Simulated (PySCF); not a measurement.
## 17O chemical shifts

- GFN2-xTB structure
- NMR shieldings at PBE0/pcSseg-1/GIAO
- code: PySCF
- one computed conformer, isolated molecule, non-relativistic, equivalent nuclei averaged

Shieldings were converted by a linear fit to measured shifts: 17O: δ = 266.70 − 0.911σ (rms 10.7 ppm, 155 shifts, 12.2 ppm with the 3 outliers that the fit left out vs liquid water, solution or neat liquid). Occasional misses reach two or three times the rms, and more in compound classes unlike the fitted ones.

**Question.** Give the 17O shifts of `O=CC1=COC=CC1`, `CC(=O)c1ccoc1`, `CC(=O)C(C)C`.

**Answer.** 
| compound | environment | δ (ppm) |
| --- | --- | --- |
| [O:1]=[CH:2][C:3]1=[CH:4][O:5][CH:6]=[CH:7][CH2:8]1 | O1: aldehyde oxygen | 559.5 |
| [O:1]=[CH:2][C:3]1=[CH:4][O:5][CH:6]=[CH:7][CH2:8]1 | O5: ether oxygen | 125.8 |
| [CH3:1][C:2](=[O:3])[c:4]1[cH:5][cH:6][o:7][cH:8]1 | O3: ketone oxygen | 540.0 |
| [CH3:1][C:2](=[O:3])[c:4]1[cH:5][cH:6][o:7][cH:8]1 | O7: aromatic ring oxygen | 238.9 |
| CC(=O)C(C)C | ketone oxygen | 555.0 |

**Question.** Order these by 17O shift, lowest first.
A. CCOC1CC1
B. CCC(=O)CC
C. C=C(CC)OC

**Answer.** A (18.4 ppm, ether oxygen), C (72.7 ppm, ether oxygen), B (548.5 ppm, ketone oxygen).

Time and hardware: 6 timed runs behind this (PBE0/pcSseg-1 NMR shielding; inputs of 14 to 16 atoms) took 14 to 32 s of wall time each (median 18 s), on one thread of Arm Neoverse N1 (where recorded). Some hosts were shared with other jobs.
